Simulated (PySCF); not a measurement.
C₃H₉As, charge +1, doublet, geometry from GFN2-xTB (a state made from the parent by changing its charge; the spin is typed, not shown lowest); M062X/3-21G in PySCF.

The PySCF input:
```python
from pyscf import gto, scf, dft

mol = gto.M(
    atom='''
C    -0.37747821    1.81482726   -0.15372646
As   -0.05226054   -0.05411573    0.33937360
C     1.78721248   -0.48046998   -0.18638596
C    -1.24021117   -1.15881631   -0.76075002
H    -0.18244450    1.90767660   -1.22543407
H     0.28877282    2.47820117    0.39624212
H    -1.41002249    2.09190232    0.05472927
H     1.86953803   -0.29770573   -1.26111200
H     2.01391013   -1.52495551    0.02356399
H     2.49468098    0.15316669    0.34687288
H    -1.02591539   -0.92532171   -1.80706447
H    -1.05748557   -2.21693148   -0.57805978
H    -2.28357480   -0.93345919   -0.54389215
''',
    basis='3-21g',
    charge=1,
    spin=1,
    verbose=4,
)

mf = dft.UKS(mol)
mf.xc = 'm062x'
mf.diis = False
mf.max_cycle = 100
mf.kernel()
mf.analyze()
```

**Question.** Write the output that PySCF gives for this input, abridged.

**Answer.** 
```
PySCF version 2.14.0

[INPUT] verbose = 4
[INPUT] num. atoms = 13
[INPUT] num. electrons = 59
[INPUT] charge = 1
[INPUT] spin (= nelec alpha-beta = 2S) = 1
[INPUT] symmetry False subgroup None
[INPUT] Mole.unit = angstrom
[INPUT] Symbol           X                Y                Z      unit          X                Y                Z       unit  Magmom
[...]
nuclear repulsion = 289.029447587548
number of shells = 43
number of NR pGTOs = 126
number of NR cGTOs = 67
basis = 3-21g
ecp = {}

******** <class 'pyscf.dft.uks.UKS'> ********
method = UKS
initial guess = minao
damping factor = 0
level_shift factor = 0
DIIS disabled
SCF conv_tol = 1e-09
SCF conv_tol_grad = None
SCF max_cycles = 100
direct_scf = True
direct_scf_tol = 1e-13
number electrons alpha = 30  beta = 29
XC library pyscf.dft.libxc version 7.1.2
    S. Lehtola, C. Steigemann, M. J. T. Oliveira, and M. A. L. Marques,  SoftwareX 7, 1–5 (2018)
XC functionals = m062x
    Y. Zhao and D. G. Truhlar,  Theor. Chem. Acc. 120, 215 (2008)
    Y. Zhao and D. G. Truhlar,  Theor. Chem. Acc. 120, 215 (2008)
radial grids:
    Treutler-Ahlrichs [JCP 102, 346 (1995); DOI:10.1063/1.469408] (M4) radial grids

becke partition: Becke, JCP 88, 2547 (1988); DOI:10.1063/1.454033
pruning grids: <function nwchem_prune>
grids dens level: 3
symmetrized grids: False
atomic radii adjust function: <function treutler_atomic_radii_adjust>
small_rho_cutoff = 0
Set gradient conv threshold to 3.16228e-05
tot grids = 151056
init E= -2342.30283092636

cycle= 1 E= -2343.96428277789  delta_E= -1.66  |g|= 0.154  |ddm|= 2.19
cycle= 2 E= -2343.97948486657  delta_E= -0.0152  |g|= 0.0725  |ddm|= 0.303
cycle= 3 E= -2343.98093471459  delta_E= -0.00145  |g|= 0.0639  |ddm|= 0.138
cycle= 4 E= -2343.98143437326  delta_E= -0.0005  |g|= 0.0581  |ddm|= 0.118
cycle= 5 E= -2343.98173672871  delta_E= -0.000302  |g|= 0.0543  |ddm|= 0.0967
cycle= 6 E= -2343.98196862894  delta_E= -0.000232  |g|= 0.0503  |ddm|= 0.0882
cycle= 7 E= -2343.98215475411  delta_E= -0.000186  |g|= 0.0471  |ddm|= 0.0798
cycle= 8 E= -2343.98231755165  delta_E= -0.000163  |g|= 0.0436  |ddm|= 0.0736
cycle= 9 E= -2343.98245289454  delta_E= -0.000135  |g|= 0.0407  |ddm|= 0.0679
cycle= 10 E= -2343.98257315564  delta_E= -0.00012  |g|= 0.0377  |ddm|= 0.0629
cycle= 11 E= -2343.98267381798  delta_E= -0.000101  |g|= 0.0352  |ddm|= 0.0583
cycle= 12 E= -2343.98276317981  delta_E= -8.94e-05  |g|= 0.0326  |ddm|= 0.0541
cycle= 13 E= -2343.98283827466  delta_E= -7.51e-05  |g|= 0.0304  |ddm|= 0.0502
cycle= 14 E= -2343.98290472568  delta_E= -6.65e-05  |g|= 0.0281  |ddm|= 0.0466
cycle= 15 E= -2343.98296076233  delta_E= -5.6e-05  |g|= 0.0262  |ddm|= 0.0433
cycle= 16 E= -2343.98301018796  delta_E= -4.94e-05  |g|= 0.0243  |ddm|= 0.0402
cycle= 17 E= -2343.98305199744  delta_E= -4.18e-05  |g|= 0.0226  |ddm|= 0.0374
cycle= 18 E= -2343.98308876674  delta_E= -3.68e-05  |g|= 0.021  |ddm|= 0.0347
cycle= 19 E= -2343.98311995529  delta_E= -3.12e-05  |g|= 0.0195  |ddm|= 0.0323
cycle= 20 E= -2343.98314731406  delta_E= -2.74e-05  |g|= 0.0181  |ddm|= 0.03
cycle= 21 E= -2343.98317057546  delta_E= -2.33e-05  |g|= 0.0168  |ddm|= 0.0279
cycle= 22 E= -2343.98319093544  delta_E= -2.04e-05  |g|= 0.0156  |ddm|= 0.0259
cycle= 23 E= -2343.98320828182  delta_E= -1.73e-05  |g|= 0.0145  |ddm|= 0.024
cycle= 24 E= -2343.98322343551  delta_E= -1.52e-05  |g|= 0.0135  |ddm|= 0.0223
cycle= 25 E= -2343.98323636915  delta_E= -1.29e-05  |g|= 0.0125  |ddm|= 0.0207
cycle= 26 E= -2343.98324764928  delta_E= -1.13e-05  |g|= 0.0116  |ddm|= 0.0193
cycle= 27 E= -2343.98325729159  delta_E= -9.64e-06  |g|= 0.0108  |ddm|= 0.0179
cycle= 28 E= -2343.98326568915  delta_E= -8.4e-06  |g|= 0.01  |ddm|= 0.0166
cycle= 29 E= -2343.98327287694  delta_E= -7.19e-06  |g|= 0.00935  |ddm|= 0.0155
cycle= 30 E= -2343.98327912917  delta_E= -6.25e-06  |g|= 0.00867  |ddm|= 0.0144
cycle= 31 E= -2343.98328448675  delta_E= -5.36e-06  |g|= 0.00807  |ddm|= 0.0133
cycle= 32 E= -2343.98328914203  delta_E= -4.66e-06  |g|= 0.00749  |ddm|= 0.0124
cycle= 33 E= -2343.98329313513  delta_E= -3.99e-06  |g|= 0.00696  |ddm|= 0.0115
cycle= 34 E= -2343.98329660158  delta_E= -3.47e-06  |g|= 0.00646  |ddm|= 0.0107
cycle= 35 E= -2343.98329957748  delta_E= -2.98e-06  |g|= 0.00601  |ddm|= 0.00994
cycle= 36 E= -2343.98330215883  delta_E= -2.58e-06  |g|= 0.00558  |ddm|= 0.00923
cycle= 37 E= -2343.98330437647  delta_E= -2.22e-06  |g|= 0.00519  |ddm|= 0.00858
cycle= 38 E= -2343.98330629883  delta_E= -1.92e-06  |g|= 0.00482  |ddm|= 0.00797
cycle= 39 E= -2343.98330795133  delta_E= -1.65e-06  |g|= 0.00448  |ddm|= 0.00741
cycle= 40 E= -2343.9833093829  delta_E= -1.43e-06  |g|= 0.00416  |ddm|= 0.00688
cycle= 41 E= -2343.98331061418  delta_E= -1.23e-06  |g|= 0.00386  |ddm|= 0.00639
cycle= 42 E= -2343.98331168031  delta_E= -1.07e-06  |g|= 0.00359  |ddm|= 0.00594
cycle= 43 E= -2343.98331259764  delta_E= -9.17e-07  |g|= 0.00334  |ddm|= 0.00552
cycle= 44 E= -2343.98331339158  delta_E= -7.94e-07  |g|= 0.0031  |ddm|= 0.00513
cycle= 45 E= -2343.98331407499  delta_E= -6.83e-07  |g|= 0.00288  |ddm|= 0.00476
cycle= 46 E= -2343.98331466617  delta_E= -5.91e-07  |g|= 0.00267  |ddm|= 0.00443
cycle= 47 E= -2343.98331517522  delta_E= -5.09e-07  |g|= 0.00249  |ddm|= 0.00411
cycle= 48 E= -2343.98331561538  delta_E= -4.4e-07  |g|= 0.00231  |ddm|= 0.00382
cycle= 49 E= -2343.98331599446  delta_E= -3.79e-07  |g|= 0.00215  |ddm|= 0.00355
cycle= 50 E= -2343.98331632215  delta_E= -3.28e-07  |g|= 0.00199  |ddm|= 0.0033
cycle= 51 E= -2343.98331660434  delta_E= -2.82e-07  |g|= 0.00185  |ddm|= 0.00307
cycle= 52 E= -2343.98331684818  delta_E= -2.44e-07  |g|= 0.00172  |ddm|= 0.00285
cycle= 53 E= -2343.98331705813  delta_E= -2.1e-07  |g|= 0.0016  |ddm|= 0.00265
cycle= 54 E= -2343.9833172395  delta_E= -1.81e-07  |g|= 0.00149  |ddm|= 0.00247
cycle= 55 E= -2343.98331739563  delta_E= -1.56e-07  |g|= 0.00139  |ddm|= 0.00229
cycle= 56 E= -2343.98331753038  delta_E= -1.35e-07  |g|= 0.00129  |ddm|= 0.00214
[...]
cycle= 87 E= -2343.98331823593  delta_E= 1.07e-08  |g|= 0.000558  |ddm|= 0.000979
cycle= 88 E= -2343.98331822402  delta_E= 1.19e-08  |g|= 0.000578  |ddm|= 0.00102
cycle= 89 E= -2343.9833182108  delta_E= 1.32e-08  |g|= 0.0006  |ddm|= 0.00105
cycle= 90 E= -2343.98331819623  delta_E= 1.46e-08  |g|= 0.000623  |ddm|= 0.00109
cycle= 91 E= -2343.98331818017  delta_E= 1.61e-08  |g|= 0.000647  |ddm|= 0.00114
cycle= 92 E= -2343.98331816256  delta_E= 1.76e-08  |g|= 0.000673  |ddm|= 0.00118
cycle= 93 E= -2343.98331814328  delta_E= 1.93e-08  |g|= 0.0007  |ddm|= 0.00123
cycle= 94 E= -2343.98331812221  delta_E= 2.11e-08  |g|= 0.000728  |ddm|= 0.00128
cycle= 95 E= -2343.9833180992  delta_E= 2.3e-08  |g|= 0.000758  |ddm|= 0.00133
cycle= 96 E= -2343.98331807409  delta_E= 2.51e-08  |g|= 0.00079  |ddm|= 0.00139
cycle= 97 E= -2343.98331804677  delta_E= 2.73e-08  |g|= 0.000822  |ddm|= 0.00145
cycle= 98 E= -2343.98331801695  delta_E= 2.98e-08  |g|= 0.000857  |ddm|= 0.00151
cycle= 99 E= -2343.9833179846  delta_E= 3.24e-08  |g|= 0.000892  |ddm|= 0.00157
cycle= 100 E= -2343.9833179493  delta_E= 3.53e-08  |g|= 0.00093  |ddm|= 0.00164
SCF not converged.
SCF energy = -2343.9833179493 after 100 cycles  <S^2> = 0.75099363  2S+1 = 2.0009934
**** SCF Summaries ****
Total Energy =                       -2343.983317949303000
Nuclear Repulsion Energy =             289.029447587548304
One-electron Energy =                -3824.020367940783217
Two-electron Energy =                 1191.007602403931514
Two-electron Coulomb Energy =         1293.540971873852186
DFT Exchange-Correlation Energy =     -102.533369469920729
**** MO energy ****
                             alpha | beta                alpha | beta
[...]
To work with the spin densities directly, `use mulliken_meta_spin()` only printing them here.

 ** Mulliken spin pop alpha/beta on meta-lowdin orthogonal AOs **
 ** Mulliken Spin Density (per AO)  **
spin_pop of  0 C 1s        0.00000
spin_pop of  0 C 2s        0.00164
spin_pop of  0 C 3s       -0.00004
spin_pop of  0 C 2px       0.00158
spin_pop of  0 C 2py       0.02065
spin_pop of  0 C 2pz       0.01503
spin_pop of  0 C 3px      -0.00000
spin_pop of  0 C 3py      -0.00001
spin_pop of  0 C 3pz       0.00016
spin_pop of  1 As 1s        0.00000
spin_pop of  1 As 2s        0.00000
spin_pop of  1 As 3s        0.00013
spin_pop of  1 As 4s        0.10785
spin_pop of  1 As 5s        0.00069
spin_pop of  1 As 2px       0.00000
spin_pop of  1 As 2py       0.00000
spin_pop of  1 As 2pz       0.00000
spin_pop of  1 As 3px       0.00001
spin_pop of  1 As 3py       0.00001
spin_pop of  1 As 3pz       0.00011
spin_pop of  1 As 4px       0.02273
spin_pop of  1 As 4py       0.02379
spin_pop of  1 As 4pz       0.65187
spin_pop of  1 As 5px       0.00059
spin_pop of  1 As 5py       0.00060
spin_pop of  1 As 5pz       0.00296
spin_pop of  1 As 3dxy     -0.00000
spin_pop of  1 As 3dyz     -0.00001
spin_pop of  1 As 3dz^2     0.00004
spin_pop of  1 As 3dxz     -0.00001
spin_pop of  1 As 3dx2-y2   -0.00001
spin_pop of  2 C 1s        0.00000
spin_pop of  2 C 2s        0.00165
spin_pop of  2 C 3s       -0.00004
spin_pop of  2 C 2px       0.01999
spin_pop of  2 C 2py       0.00155
spin_pop of  2 C 2pz       0.01571
spin_pop of  2 C 3px      -0.00001
spin_pop of  2 C 3py      -0.00000
spin_pop of  2 C 3pz       0.00016
spin_pop of  3 C 1s        0.00000
spin_pop of  3 C 2s        0.00163
spin_pop of  3 C 3s       -0.00004
spin_pop of  3 C 2px       0.00410
spin_pop of  3 C 2py       0.00352
spin_pop of  3 C 2pz       0.02954
spin_pop of  3 C 3px      -0.00001
spin_pop of  3 C 3py      -0.00001
spin_pop of  3 C 3pz       0.00017
spin_pop of  4 H 1s        0.02645
spin_pop of  4 H 2s        0.00040
spin_pop of  5 H 1s       -0.00153
spin_pop of  5 H 2s        0.00009
spin_pop of  6 H 1s       -0.00162
spin_pop of  6 H 2s        0.00008
spin_pop of  7 H 1s        0.02647
spin_pop of  7 H 2s        0.00040
spin_pop of  8 H 1s       -0.00151
spin_pop of  8 H 2s        0.00009
spin_pop of  9 H 1s       -0.00162
spin_pop of  9 H 2s        0.00008
spin_pop of  10 H 1s        0.02648
spin_pop of  10 H 2s        0.00039
spin_pop of  11 H 1s       -0.00161
spin_pop of  11 H 2s        0.00008
spin_pop of  12 H 1s       -0.00153
spin_pop of  12 H 2s        0.00009
 ** Mulliken Spin Density (per atom)  **
spin density of  0 C =      0.03902
spin density of  1 As =      0.81136
spin density of  2 C =      0.03902
spin density of  3 C =      0.03892
spin density of  4 H =      0.02685
spin density of  5 H =     -0.00144
spin density of  6 H =     -0.00154
spin density of  7 H =      0.02687
spin density of  8 H =     -0.00142
spin density of  9 H =     -0.00153
spin density of  10 H =      0.02687
spin density of  11 H =     -0.00153
spin density of  12 H =     -0.00144
 ** Mulliken pop alpha/beta on meta-lowdin orthogonal AOs **
 ** Mulliken pop       alpha | beta **
In total            30.00000 | 29.00000
 ** Mulliken atomic charges   ( Nelec_alpha | Nelec_beta ) **
charge of  0C =     -0.45225  (     3.24563      3.20662 )
charge of  1As =      0.93828  (    16.43654     15.62518 )
charge of  2C =     -0.45092  (     3.24497      3.20595 )
charge of  3C =     -0.45054  (     3.24473      3.20581 )
charge of  4H =      0.15629  (     0.43528      0.40843 )
charge of  5H =      0.15808  (     0.42024      0.42168 )
charge of  6H =      0.15798  (     0.42024      0.42178 )
charge of  7H =      0.15605  (     0.43541      0.40854 )
charge of  8H =      0.15786  (     0.42036      0.42178 )
charge of  9H =      0.15773  (     0.42037      0.42190 )
charge of  10H =      0.15599  (     0.43544      0.40857 )
charge of  11H =      0.15767  (     0.42040      0.42193 )
charge of  12H =      0.15775  (     0.42040      0.42184 )

WARN: System has nonzero charge 1; the dipole moment is origin-dependent.
Location of origin: [0. 0. 0.]

Dipole moment(X, Y, Z, Debye):  0.07402,  0.07113, -0.47889
```

The run did not converge; its last values are not results.
